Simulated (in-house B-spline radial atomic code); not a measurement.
**Ionising the uranium ion U⁶⁺ with different functionals**

Computed with a radial B-spline atomic code at the basis-set limit: four-component Dirac-Coulomb Hamiltonian, Fermi nucleus of rms radius 5.8571 fm, spin-restricted, spherical fractional occupations for the functionals. The ionisation energy is the difference of two self-consistent energies, [Xe] 4f14 5d10 6s2 6p6 → [Xe] 4f14 5d10 6s2 6p5, without Breit or QED terms; ε is the level of the shell that loses the electron (mean over j). The electron is taken from both j subshells in proportion to 2j + 1, so the result is a j average, not the step between ground levels.

Hybrids are left out here: with spherical fractional occupations of an open shell their exact exchange keeps a self-interaction that integer-occupation calculations don't have.

```
           method  rung  ΔSCF (eV)  -ε(6p) (eV)
         LDA VWN5   LDA      93.83        87.04
 relativistic LDA   LDA      93.72        86.94
         LDA PW92   LDA      93.82        87.03
LDA exchange-only   LDA      92.14        85.36
              PBE   GGA      93.53        86.77
           PBEsol   GGA      93.61        86.84
             BLYP   GGA      93.31        86.53
             RPBE   GGA      93.48        86.73
             PW91   GGA      93.62        86.85
             BP86   GGA      93.67        86.89
             AM05   GGA      93.63        86.85
             OLYP   GGA      93.75        86.99
```

(1) How do they compare with the NIST value?

## Answers

(1) NIST lists 89 eV ± 2 (tabulated theory, ground level to ground level). Errors run from +3.14 to +4.83 eV. The correlated functionals all miss on the same side by more than they spread, so the cause is common to them (Breit-QED terms, spin polarisation, the choice among j levels, multiplet and fine-structure energies, or a listed next ion that isn't the cheapest removal here) and closeness doesn't rank the functionals.

Cost: 12 timed runs behind this needed 3.3 to 4 s of wall time each (median 3.4 s), on one thread (processor not recorded).
